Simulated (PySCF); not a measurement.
Structure and norm of the vector part βᵢ = ⅓ Σⱼ (βᵢⱼⱼ + βⱼᵢⱼ + βⱼⱼᵢ) of the static first hyperpolarisability

Computed, not measured: quadratic response CAM-B3LYP/aug-cc-pVDZ first hyperpolarisability, Taylor convention, gas phase (PySCF). Geometry: PBE0-D3(BJ)/def2-SVP.

Each molecule in one low-energy conformer.

Problem. How does the norm of the vector part βᵢ = ⅓ Σⱼ (βᵢⱼⱼ + βⱼᵢⱼ + βⱼⱼᵢ) of the static first hyperpolarisability change along this series?
- CS(=O)(=O)c1ccc(O)cc1 (H on C replaced by OH)
- CS(=O)(=O)c1ccc(F)cc1 (H on C replaced by F)
- CS(=O)(=O)c1ccc(Cl)cc1 (H on C replaced by Cl)

Solution. 
| molecule | static β vector norm (au) | static β HRS (au) | S1 (eV) |
| --- | --- | --- | --- |
| CS(=O)(=O)c1ccc(O)cc1 | 344 | 156 | 5.16 |
| CS(=O)(=O)c1ccc(F)cc1 | 249 | 110 | 5.37 |
| CS(=O)(=O)c1ccc(Cl)cc1 | 282 | 125 | 5.24 |

The norm of the vector part βᵢ = ⅓ Σⱼ (βᵢⱼⱼ + βⱼᵢⱼ + βⱼⱼᵢ) of the static first hyperpolarisability is lowest for CS(=O)(=O)c1ccc(F)cc1 and highest for CS(=O)(=O)c1ccc(O)cc1.

Cost: 3 timed runs behind this (inputs of 18 to 19 atoms) took 82 s to 1.8 min of wall time each, on one thread of various AMD EPYC, Arm Neoverse and Intel Xeon processors. The hosts were shared with other jobs.
